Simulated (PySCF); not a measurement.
**Frontier orbitals and the lowest excitations**

Compound: C6H3ClP2.
Bonds: C1–C2 (triple), C2–C3, C3–C4 (aromatic), C4–C5 (aromatic), C5–P6 (aromatic), P6–C7 (aromatic), C7–Cl8, C7–P9 (aromatic), C3–P9 (aromatic). Hydrogens: H10 on C1; H11 on C4; H12 on C5.

Method used: TDDFT CAM-B3LYP/def2-SVPD, vertical, gas phase, core orbitals frozen in the response (PySCF). Isolated species at its GFN2-xTB geometry, gas phase.

Kohn–Sham orbitals with the atoms that hold most of them (Löwdin shares over 4%, at most four atoms; ? is withheld):

```tsv
orbital	ε (eV)	atoms
LUMO+2	1.07	Cl8 25%, C5 11%, C7 9%, C4 8%
LUMO+1	-1.19	C7 24%, P9 22%, P6 13%, C4 12%
LUMO	?	?
HOMO	-8.23	P6 19%, C1 17%, C3 15%, C2 14%
HOMO-1	-8.71	?
HOMO-2	-9.33	P6 35%, P9 34%, C7 12%, C3 6%
HOMO-3	-9.74	C1 34%, C2 32%, C3 7%, Cl8 7%
```

(1) Which atoms hold the HOMO-1, and with what shares?

(2) Which atoms hold the LUMO, and with what shares?

(3) What is the LUMO energy, and the HOMO–LUMO gap?

Answers

(1) Cl8 (bonded to C) 26%; C7 (bonded to Cl and 2 P) 24%; P9 (bonded to 2 C) 20%; C4 (bonded to 2 C and H) 9%. By element: carbon 33% or more, chlorine 26%, phosphorus 20% or more.

(2) P6 (bonded to 2 C) 22%; P9 (bonded to 2 C) 16%; C3 (bonded to 2 C and P) 16%; C5 (bonded to C, P and H) 14%. By element: phosphorus 38%, carbon 30% or more.

(3) ε(LUMO) = -1.75 eV; the gap is 6.49 eV (0.2383 hartree).

**Question.** How does S1 compare with the orbital gap of 6.49 eV?

**Answer.** S1 is at 3.81 eV (f = 0.0080), 2.68 eV below the gap, made of HOMO-1→LUMO (46%), HOMO→LUMO+1 (38%), HOMO→LUMO (11%). Its leading pair isn't HOMO and LUMO; the energies of that pair differ by 6.96 eV. 

**Question.** One configuration dominates each of S2, S3, S4 and S7. Which, and how do the shares of the two leading atoms of either orbital change from the occupied to the empty one?

**Answer.** 
- S2 (4.13 eV, f 0.187), HOMO→LUMO (77%): P6 19% → 22%, C1 17% → at most 14%, P9 at most 14% → 16%
- S3 (4.32 eV, f 0.017), HOMO-2→LUMO (97%): P6 35% → 22%, P9 34% → 16%
- S4 (4.67 eV, f 0.0002), HOMO-2→LUMO+1 (96%): P6 35% → 13%, P9 34% → 22%, C7 12% → 24%
- S7 (4.94 eV, f 0.356), HOMO-1→LUMO+1 (70%): Cl8 26% → at most 12%, C7 24% → 24%, P9 20% → 22%

Time: 48 s of wall time; peak memory 0.96 GiB. Hardware: Arm Neoverse V1, one thread, no GPU (shared host).
